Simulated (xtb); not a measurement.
AgCl, charge +1, doublet, at a GFN2-xTB geometry (such geometries of metal compounds can be far from the true shape) (the multiplicity is a formal guess). In this run the hole is spread by fractional occupation over three nearly degenerate orbitals (1.68, 1.66 and 1.66 electrons), so the result is an average over configurations, not one pure doublet state.

xtb was given this input:
```
$ xtb mol.xyz --gfn 2 --chrg 1 --uhf 1 --gbsa chcl3 --json

# file mol.xyz
2

Ag    -0.00000000    -0.00000000    -0.60768631
Cl     0.00000000     0.00000000     1.68007392
```

Question: Estimate the partial charges in atom order that GFN2-xTB with GBSA(chcl3) (xtb) returns for this input.

Answer: Ag1 0.81, Cl2 0.19

Question: What total energy does GFN2-xTB with GBSA(chcl3) give?

Answer: -8.0129 Eh
